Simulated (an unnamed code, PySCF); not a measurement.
Energy difference R1 → P1 + P2, each structure at its B3LYP-D3(BJ)/def2-TZVP stationary point, reached from a drawn start (curvature not checked).
R1, Cl2Cu (SMILES [Cl][Cu][Cl]) (charge 0, multiplicity 2, Z-matrix in Å and degrees):
```
Cu
Cl 1 2.0797
Cl 1 2.0797 2 179.85
```
P1, ClCu (SMILES [Cl][Cu]) (charge 0, multiplicity 1):
```xyz
2

Cu    -0.0093    -0.0186    -1.0458
Cl     0.0093     0.0186     1.0458
```
P2: Cl atom, charge 0, multiplicity 2.

P less R. No zero-point or thermal terms; singlets are restricted closed shells; open shells are unrestricted; no spin–orbit coupling. The spin states of the d-block species are the ones drawn and need not be the lowest.

Correlated levels freeze the cores.

Programs: unnamed code (Gaussian basis) for Hartree–Fock, density functionals and correlated methods; PySCF for M06-2X. No computed number here is a measurement.

**Question.** What reaction energy does M06-2X/def2-TZVPP give?

**Answer.** 56.2 kcal/mol

**Question.** Predict the reaction energy from HF/def2-QZVPP.

**Answer.** 70.8 kcal/mol

**Question.** What is the computed reaction energy (CCSD(T)/def2-QZVPP)?

**Answer.** 50.3 kcal/mol

The unnamed code is a first-principles code.
